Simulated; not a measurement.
trans-[FeCl2(acac)2]- (C10H14Cl2FeO4⁻), relaxed as a sextet with UKS PBE-D4/def2-SVP, starting from the GFN2-xTB geometry. Force threshold 0.03 eV/Å.

Start:

Cartesian coordinates in Å:
```
Fe 0.008 -0.008 0.018
Cl -2.233 0.323 -0.414
Cl 2.228 -0.363 0.521
O 0.253 -1.150 -1.969
C 0.143 -2.364 -2.243
C 0.406 -2.755 -3.693
C -0.196 -3.397 -1.359
C -0.470 -3.243 0.007
C -0.819 -4.504 0.789
O -0.456 -2.176 0.656
H 0.294 -3.823 -3.854
H -0.287 -2.213 -4.333
H 1.416 -2.448 -3.959
H -0.249 -4.396 -1.764
H -0.831 -5.386 0.157
H -1.795 -4.369 1.251
H -0.088 -4.633 1.585
O -0.235 1.161 1.994
C -0.138 2.380 2.249
C -0.407 2.790 3.693
C 0.193 3.402 1.348
C 0.471 3.228 -0.014
C 0.814 4.479 -0.815
O 0.470 2.150 -0.647
H -0.295 3.860 3.840
H -1.417 2.487 3.959
H 0.284 2.256 4.341
H 0.236 4.408 1.737
H 0.783 5.375 -0.202
H 0.108 4.572 -1.637
H 1.808 4.359 -1.240
```

(1) Estimate the energy that the relaxation releases and the steps that it takes.

(2) Does the start keep its bonding and symmetry?

(3) Predict the relaxed structure.

## Answers

(1) 18.8 kcal/mol, in 16 steps; 2 min on 8 threads of Arm Neoverse V2 on a shared host. The force fell under the threshold at step 7, but the optimiser went on and released 0.015 eV more. No frequencies were taken in this run, so the end may be a saddle point.

(2) By distances, no bond broke or formed. The bond that changes most is Fe1–O18, from 2.31 to 2.08 Å (atoms count from 1). Point group Cs at the start, Cs at the end, both within 0.05 Å.

(3) 
```xyz
31

Fe    0.041   -0.002    0.009
Cl   -2.160    0.731   -0.306
Cl    2.233   -0.749    0.318
O     0.072   -0.839   -1.891
C     0.095   -2.078   -2.156
C     0.435   -2.426   -3.598
C    -0.164   -3.132   -1.243
C    -0.521   -2.948    0.117
C    -0.800   -4.174    0.973
O    -0.634   -1.835    0.715
H     0.385   -3.512   -3.810
H    -0.254   -1.884   -4.277
H     1.458   -2.057   -3.818
H    -0.110   -4.162   -1.622
H    -0.747   -5.125    0.408
H    -1.802   -4.075    1.438
H    -0.064   -4.200    1.803
O     0.003    0.842    1.907
C    -0.076    2.082    2.161
C    -0.463    2.427    3.591
C     0.155    3.136    1.242
C     0.544    2.950   -0.109
C     0.785    4.176   -0.978
O     0.711    1.835   -0.689
H    -0.449    3.515    3.798
H    -1.481    2.031    3.785
H     0.222    1.906    4.292
H     0.051    4.167    1.608
H     0.708    5.130   -0.421
H     0.042    4.173   -1.802
H     1.786    4.100   -1.449
```
Bond lengths: 8 × C–C 1.42 to 1.52 Å; 4 × C–O 1.27 Å; 4 × Fe–O 2.08 Å; 2 × Cl–Fe 2.34 Å; 14 × C–H 1.10 to 1.11 Å.
